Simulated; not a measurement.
Relaxation of WF6 (intended: SMILES [F][W]([F])([F])([F])([F])[F]; every atom displaced at random, sigma 0.10 A). Method: B3LYP (VWN5)-D3(BJ)/def2-TZVP with def2 ECPs, restricted as run.

Input:
```yaml
crystal:
  periodic: [false, false, false]
  atoms:
    - { symbol: W, position_ang: [-0.1619, -0.008, -0.0845] }
    - { symbol: F, position_ang: [1.2187, -0.424, -1.4449] }
    - { symbol: F, position_ang: [-1.2737, 0.5137, 1.3837] }
    - { symbol: F, position_ang: [-0.9544, 0.8278, -1.1713] }
    - { symbol: F, position_ang: [-0.8471, -1.7366, -0.1529] }
    - { symbol: F, position_ang: [0.8815, 1.7183, 0.2498] }
    - { symbol: F, position_ang: [1.1369, -0.8913, 1.2201] }
basis:
  gaussian: { orbitals: def2-TZVP }
hamiltonian:
  xc: b3lyp5
  dispersion: d3bj
magnetization:
  spin_polarized: false
relax:
  f_tol: 0.004
  max_steps: 150
  escape_saddle: false
```

Output:

```
[...]
integrals: 0.16 GiB planned
1329 factors; their error is unknown
mean field: 1.36 GiB planned
mean field evaluation 1: about -18115.5560 eV, gradient 1.0e2 eV
mean field evaluation 2: about -17715.1827 eV, gradient 4.3e2 eV
mean field evaluation 4: about -18131.0366 eV, gradient 3.7e1 eV
mean field evaluation 8: about -18132.9020 eV, gradient 5.2e-1 eV
mean field evaluation 16: about -18132.9661 eV, gradient 3.3e-3 eV
mean field -18132.96614743 eV, -666.3742149522 hartree, gradient 6.0e-5 eV, S^2 0.000000; 0 other end points of the search recorded, 0 dependent functions left out
the calculation of the forces begins
reference -18132.96637712 eV, -666.3742233931 hartree; 34, 34 occupied and 192, 192 virtual orbitals, 1329 factors
relax step   1: F+E_penalty+E_count = -18133.20663061 eV  Δ(F+E_penalty+E_count) = +0.000e0 eV  max|allowed force component| = 1.395e1 eV/Å  Δτ_max = 0.0000 Å  (35 SCF iters, accepted)
these checks for a lower state are left out or cut short: starts, cluster_reference, orbital_swaps, neighbouring_geometries, increment
integrals: 0.16 GiB planned
1329 factors; their error is unknown
mean field: 1.38 GiB planned
mean field -18135.80298104 eV, -666.4784666646 hartree, gradient 2.4e-5 eV, S^2 0.000000; 0 other end points of the search recorded, 0 dependent functions left out
the calculation of the forces begins
reference -18135.80321193 eV, -666.4784751496 hartree; 34, 34 occupied and 192, 192 virtual orbitals, 1329 factors
relax step   2: F+E_penalty+E_count = -18136.04843171 eV  Δ(F+E_penalty+E_count) = -2.842e0 eV  max|allowed force component| = 2.562e0 eV/Å  Δτ_max = 0.1936 Å  (41 SCF iters, accepted)
these checks for a lower state are left out or cut short: starts, cluster_reference, orbital_swaps, neighbouring_geometries, increment
integrals: 0.16 GiB planned
1329 factors; their error is unknown
mean field: 1.38 GiB planned
mean field evaluation 32: about -18135.7477 eV, gradient 5.4e1 eV
mean field -18136.00107074 eV, -666.4857463268 hartree, gradient 2.1e-5 eV, S^2 0.000000; 0 other end points of the search recorded, 0 dependent functions left out
the calculation of the forces begins
reference -18136.00130126 eV, -666.4857547981 hartree; 34, 34 occupied and 192, 192 virtual orbitals, 1329 factors
relax step   3: F+E_penalty+E_count = -18136.24545274 eV  Δ(F+E_penalty+E_count) = -1.970e-1 eV  max|allowed force component| = 5.544e-1 eV/Å  Δτ_max = 0.0660 Å  (37 SCF iters, accepted)
these checks for a lower state are left out or cut short: starts, cluster_reference, orbital_swaps, neighbouring_geometries, increment
integrals: 0.16 GiB planned
1329 factors; their error is unknown
mean field: 1.38 GiB planned
mean field -18136.02671250 eV, -666.4866886438 hartree, gradient 1.6e-5 eV, S^2 0.000000; 0 other end points of the search recorded, 0 dependent functions left out
the calculation of the forces begins
reference -18136.02694292 eV, -666.4866971116 hartree; 34, 34 occupied and 192, 192 virtual orbitals, 1329 factors
relax step   4: F+E_penalty+E_count = -18136.27124100 eV  Δ(F+E_penalty+E_count) = -2.579e-2 eV  max|allowed force component| = 7.347e-3 eV/Å  Δτ_max = 0.0809 Å  (37 SCF iters, accepted)
these checks for a lower state are left out or cut short: starts, cluster_reference, orbital_swaps, neighbouring_geometries, increment
integrals: 0.16 GiB planned
1329 factors; their error is unknown
mean field: 1.38 GiB planned
mean field -18136.02679047 eV, -666.4866915092 hartree, gradient 1.9e-5 eV, S^2 0.000000; 0 other end points of the search recorded, 0 dependent functions left out
the calculation of the forces begins
reference -18136.02702089 eV, -666.4866999770 hartree; 34, 34 occupied and 192, 192 virtual orbitals, 1329 factors
relax step   5: F+E_penalty+E_count = -18136.27131869 eV  Δ(F+E_penalty+E_count) = -7.769e-5 eV  max|allowed force component| = 3.727e-4 eV/Å  Δτ_max = 0.0047 Å  (33 SCF iters, accepted)
integrals: 0.16 GiB planned
1329 factors; their error is unknown
mean field: 1.38 GiB planned
mean field evaluation 64: about -18135.9626 eV, gradient 1.1e-1 eV
mean field -18136.02679047 eV, -666.4866915092 hartree, gradient 2.4e-5 eV, S^2 0.000000; 1 other end points of the search recorded, 0 dependent functions left out
the calculation of the forces begins
reference -18136.02702089 eV, -666.4866999770 hartree; 34, 34 occupied and 192, 192 virtual orbitals, 1329 factors
Total energy: -18136.27154911 eV, -666.4956862236 hartree
Atom 0 at    -0.000001    -0.000018    -0.000001 Å, force     0.000088    -0.000008     0.000074 eV/Å
Atom 1 at     1.183861    -0.441759    -1.345860 Å, force     0.000309     0.000287     0.000243 eV/Å
Atom 2 at    -1.184394     0.441286     1.345535 Å, force     0.000373     0.000263     0.000190 eV/Å
Atom 3 at    -1.109796     0.800365    -1.239247 Å, force    -0.000326    -0.000356    -0.000044 eV/Å
Atom 4 at    -0.879569    -1.604098    -0.247552 Å, force    -0.000035     0.000126    -0.000214 eV/Å
Atom 5 at     0.879672     1.603952     0.247892 Å, force    -0.000081     0.000045    -0.000223 eV/Å
Atom 6 at     1.110227    -0.799828     1.239233 Å, force    -0.000328    -0.000356    -0.000027 eV/Å
Dipole moment:    -0.000006    -0.000006    -0.000004 e Å
```

Vibrations at the relaxed geometry, end of the output:

```
the calculation of the forces begins
reference -18136.02687306 eV, -666.4866945446 hartree; 34, 34 occupied and 192, 192 virtual orbitals, 1329 factors
Total energy: -18136.27147075 eV, -666.4956833437 hartree
Atom 0 at    -0.000001    -0.000018    -0.000001 Å, force     0.000084     0.000009     0.000078 eV/Å
Atom 1 at     1.183861    -0.441759    -1.345860 Å, force     0.000321     0.000266     0.000194 eV/Å
Atom 2 at    -1.184394     0.441286     1.345535 Å, force     0.000360     0.000281     0.000238 eV/Å
Atom 3 at    -1.109796     0.800365    -1.239247 Å, force    -0.000344    -0.000336    -0.000092 eV/Å
Atom 4 at    -0.879569    -1.604098    -0.247552 Å, force    -0.000077     0.000015    -0.000240 eV/Å
Atom 5 at     0.879672     1.603952     0.247892 Å, force    -0.000039     0.000147    -0.000197 eV/Å
Atom 6 at     1.110227    -0.799828     1.239233 Å, force    -0.000305    -0.000381     0.000021 eV/Å
Dipole moment:    -0.000006    -0.000006    -0.000004 e Å
Vibrations: 136.70 136.70 136.70 249.51 249.51 249.51 306.68 306.69 306.69 668.05 668.05 708.11 708.12 708.12 758.81 cm⁻¹, zero-point energy 0.390423 eV
```

Outcome: the intended bonds are there; minimum. Spin–orbit coupling is left out, which matters for heavy atoms. Bonds are judged by distance (1.2 times the sum of covalent radii, 1.32 for bridging hydrogen, 1.5 where pieces are held stiffly; atoms across a flat four-ring of two O, N, S or halogen bridges, and doubly bridged s-block atoms, are not joined).
